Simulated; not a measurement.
Gas-phase electronic energies from the program, PBE0-D4/def2-TZVP geometries. CCSD(T)/CBS is the MP2 limit (def2-TZVPP, def2-QZVPP) plus CCSD(T) − MP2 in def2-TZVPP, frozen cores. This one scheme is used for every species. Each species was taken in one conformer, which may not be the lowest.

Consider the ligand exchange at the Si–O bond: `CBO[SiH2]F` + `O=CO` → `O=CO[SiH2]F` + `CBO`.

`CBO[SiH2]F`:

Z-matrix (Å, degrees):
```
C
B 1 1.556
H 1 1.096 2 110.0
H 1 1.096 2 109.7 3 -115.1
H 1 1.091 2 113.8 3 122.6
O 2 1.363 1 120.6 3 -123.2
H 2 1.207 1 121.5 3 56.6
Si 6 1.637 2 131.8 1 -177.5
F 8 1.591 6 108.3 2 101.6
H 8 1.479 6 110.8 2 -16.6
H 8 1.475 6 108.1 2 -141.8
```

`O=CO`:

Z-matrix (Å, degrees):
```
C
O 1 1.194
O 1 1.335 2 125.1
H 1 1.099 2 125.1 3 -180.0
H 3 0.969 1 107.3 2 0.0
```

`O=CO[SiH2]F`:

Z-matrix (Å, degrees):
```
Si
F 1 1.586
O 1 1.674 2 109.4
H 1 1.473 2 108.5 3 -112.8
H 1 1.473 2 109.6 3 121.9
C 3 1.341 1 121.0 2 70.9
O 6 1.193 3 124.5 1 -2.6
H 6 1.099 3 110.8 1 177.4
```

`CBO`:

Z-matrix (Å, degrees):
```
C
B 1 1.559
H 1 1.096 2 110.2
H 1 1.092 2 113.4 3 122.1
H 1 1.096 2 110.2 3 -115.8
O 2 1.357 1 119.4 3 -122.1
H 2 1.207 1 121.8 3 57.8
H 6 0.960 2 113.1 1 180.0
```

```
      species  HF/CBS(def2) energy (Eh)
 `CBO[SiH2]F`                -529.59573
       `O=CO`                -188.86089
`O=CO[SiH2]F`                -578.00133
        `CBO`                -140.44905
```

Problem. Work out ΔE.

Solution. ΔE = (-578.00133) + (-140.44905) − (-529.59573) − (-188.86089) = 0.00624 Eh = +3.9 kcal/mol. CCSD(T)/CBS gives +2.5 kcal/mol.

Largest T1 diagnostic among the species: 0.016.

In def2-TZVPP, CCSD(T) changes the Hartree–Fock value by −1.5 kcal/mol (the triples alone add −0.2 kcal/mol) and MP2 changes it by −1.4 kcal/mol.

Wall times of runs on species here (5 to 11 atoms): PBE0-D4/def2-TZVPP single point (4 runs), 1.2 to 2.6 s each on 2 to 4 threads; PBE0-D4/def2-TZVP relaxation (4 runs), 9.5 to 43 s each on 2 to 4 threads; PBE0-D4/def2-TZVP vibrational analysis (3 runs), 39 s to 1.7 min each on 2 threads; CCSD(T)/def2-QZVPP single point, 8 min on 2 threads. They ran on various AMD EPYC and Arm Neoverse processors (where recorded). Some hosts were shared, so the times are rough. The program was a development build.
